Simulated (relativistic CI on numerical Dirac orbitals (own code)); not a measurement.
Radial parameters of Cf51+

These numbers are calculated, not measured: Dirac-Coulomb-Breit CI, KLI orbitals optimised for each configuration, model QED (radiative potential, 1s self-energy scaled to tabulated hydrogen-like ionisation energies), unscaled Slater integrals (own radial code, finite nucleus).

Slater integrals F^k, G^k are unscaled and averaged over j, outside the closed core [Ar] 3d10; ζ comes from projecting the Hamiltonian with its Breit term on Σ l·s of the shell.

- 4s2.4p6.4d10.4f: ζ(4f) = 50880 cm⁻¹; <r>(4f) = 0.2693, <r^2>(4f) = 0.08213 (bohr units).
- 4s2.4p6.4d9.4f2: ζ(4d) = 238610, F^2(4f,4f) = 396460, F^4(4f,4f) = 260580, F^6(4f,4f) = 191290, F^2(4d,4f) = 344680, F^4(4d,4f) = 223410, G^1(4d,4f) = 340440, G^3(4d,4f) = 238590, G^5(4d,4f) = 176470, ζ(4f) = 50553 cm⁻¹; <r>(4d) = 0.2923, <r^2>(4d) = 0.09786, <r>(4f) = 0.2696, <r^2>(4f) = 0.08233 (bohr units).
- 4s2.4p5.4d10.4f2: ζ(4p) = 2.092e+06, F^2(4f,4f) = 396430, F^4(4f,4f) = 260550, F^6(4f,4f) = 191270, F^2(4p,4f) = 350670, G^2(4p,4f) = 271870, G^4(4p,4f) = 201030, ζ(4f) = 50412 cm⁻¹; <r>(4p) = 0.2892, <r^2>(4p) = 0.09516, <r>(4f) = 0.2697, <r^2>(4f) = 0.08235 (bohr units).

Averages of the first 10 configurations, taken without configuration mixing, which lowers the lowest level and can move excited configurations by several eV; other configurations of the list can lie among them:

| Configuration | Parity | States | Average energy above the lowest level (eV) |
| --- | --- | --- | --- |
| 4s2.4p6.4d10.4f | odd | 14 | 13.5 |
| 4s2.4p6.4d9.4f2 | even | 910 | 384.4 |
| 4s2.4p5.4d10.4f2 | odd | 546 | 851.2 |
| 4s2.4p6.4d10.5s | even | 2 | 561.1 |
| 4s2.4p6.4d10.5p | odd | 6 | 752.0 |
| 4s2.4p4.4d10.4f3 | odd | 5460 | 1690.4 |
| 4s.4p6.4d10.4f2 | even | 182 | 1299.0 |
| 4s2.4p6.4d9.4f.5s | odd | 280 | 927.5 |
| 4s2.4p6.4d10.5d | even | 10 | 953.3 |
| 4s2.4p6.4d8.4f2.5s | even | 8190 | 1297.7 |

Timing: the calculation behind this took 2 s (wall time) on one thread (processor not recorded).
